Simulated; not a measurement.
Input:
A basis named .json is the Basis Set Exchange file of that set.

Input:
```yaml
crystal:
  periodic: [false, false, false]
  atoms:
    - {symbol: Be, position_ang: [-0.28147422, 0.00597278, 0.16614737]}
    - {symbol: H, position_ang: [0.98409984, -0.59325155, 0.40208507]}
    - {symbol: H, position_ang: [0.14179705, 0.56936044, -1.06667454]}
basis:
  gaussian:
    orbitals: def2-TZVPP
    fitting: {mean_field: def2-universal-jkfit, correlation: def2-TZVPP-RIFIT.json}
total_charge: 1
magnetization: {spin_polarized: true, initial_magnetization: 1}
correlation: {method: mp2, electrons: outside_noble_gas}
```

Task: Predict the final energy.

Result: -15.40202 Eh (RI-MP2/def2-TZVPP). The basis has 47 functions.
